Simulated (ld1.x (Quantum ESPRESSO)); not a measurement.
## Building the PAW potential for rhodium (Rh) (PBE, scalar-relativistic).

Input for ld1.x (Quantum ESPRESSO) 7.5:

```
&input
   title='Rh', zed=45., rel=1, dft='PBE', iswitch=3,
   config='[Kr] 4d7 5s2 5p0',
   nld=3, rlderiv=3.50, eminld=-3.0, emaxld=5.0, deld=0.02
 /
 &inputp
   pseudotype=3, lpaw=.true., tm=.true., lloc=-2, rcloc=1.20,
   nlcc=.true., rcore=1.65,
   which_augfun='PSQ', rmatch_augfun=0.95,
   file_pseudopw='Rh.UPF', file_wfcaegen='ae.wfc', file_wfcncgen='nc.wfc', file_beta='beta', file_chi='chi', file_wfcusgen='us.wfc'
 /
6
5S  1  0   2.00   0.00  1.75  1.85  0.0
5S  1  0   0.00  -0.05  1.75  1.85  0.0
5P  2  1   0.00   0.00  2.70  3.20  0.0
5P  2  1   0.00   1.35  2.70  3.20  0.0
4D  3  2   7.00   0.00  1.20  1.60  0.0
4D  3  2   0.00   0.40  1.20  1.60  0.0
 &test
   configts(1)='4d7 5s2 5p0'
 /
```

Command:

```bash
ld1.x < Rh.in > Rh.out
```

The program printed (shortened: banner, matrices, multipoles, cross overlaps and the repeated all-electron block are left out):

```
[... start of the log left out ...]
     s(3D/3D) =  1.000000  <r> =   0.3704  <r2> =    0.1639  r(max) =   0.2918
     s(4D/4D) =  1.000000  <r> =   1.5099  <r2> =    2.7976  r(max) =   1.1256
     s(5S/5S) =  1.000000  <r> =   3.1136  <r2> =   11.1915  r(max) =   2.5366
     s(5P/5P) =  1.000000  <r> =   4.6542  <r2> =   25.8574  r(max) =   3.5108

     ------------------------ End of All-electron run ------------------------

     --------------------- Generating PAW atomic setup --------------------

      Generating local potential from pseudized AE potential:
      Matching radius rcloc =   1.2000
      Enforcing V''(0)=0 (lloc=-2)

      Local pseudo, rcloc= 1.213 Estimated cut-off energy=    21.43 Ry

      Computing core charge for nlcc:

       r > 1.66 : true rho core
       r < 1.66 : rho core = a sin(br)/r    a=   2.89  b=   1.64

      Integrated core pseudo-charge :   3.65
      Wfc-us  5S rcutus= 1.856  Estimated cut-off energy=    33.97 Ry
      Wfc-us  5S rcutus= 1.856  Estimated cut-off energy=    34.28 Ry
      Wfc-us  5P rcutus= 3.217  Estimated cut-off energy=     7.14 Ry
      Wfc-us  5P rcutus= 3.217  Estimated cut-off energy=    11.28 Ry
      Wfc-us  4D rcutus= 1.597  Estimated cut-off energy=    45.06 Ry
      Wfc-us  4D rcutus= 1.597  Estimated cut-off energy=    49.62 Ry

     Required augmentation: PSQ   radius:    0.950000

 %%%%%%%%%%%%%%%%%%%%%%%%%%%%%%%%%%%%%%%%%%%%%%%%%%%%%%%%%%%%%%%%%%%%%%%%%%%%%%
     Error in routine find_q (1):
     problem finding q
 %%%%%%%%%%%%%%%%%%%%%%%%%%%%%%%%%%%%%%%%%%%%%%%%%%%%%%%%%%%%%%%%%%%%%%%%%%%%%%

     stopping ...
```

The run stopped because no Bessel wave vectors were found for the pseudised augmentation function at its matching radius.

The run took about 0.14 s on one core of a shared server CPU.
